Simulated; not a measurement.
Values are calculated unless marked as measured or tabulated.
All-electron atom: Fm3+ in [Hg] 5f11 6p5.75 7s0.25 (fractional occupations, a model configuration). Code: a radial shooting solver on a logarithmic mesh with Libxc functionals. Model: scalar-relativistic Kohn-Sham, PBE, spin-unpolarised, spherical densities, point nucleus.

X-ray form factor f0, the Fourier transform of the density (f0(0) = 97):

sin(theta)/lambda (1/angstrom),f0 (electrons)
0.05,96.102
0.1,93.574
0.15,89.831
0.2,85.371
0.25,80.635
0.3,75.951
0.4,67.445
0.5,60.407
0.6,54.645
0.8,45.751
1,39.165
1.25,32.907
1.5,27.885
2,20.255

Run time: the calculation behind this needed 0.23 s of wall time on one thread (processor not recorded).
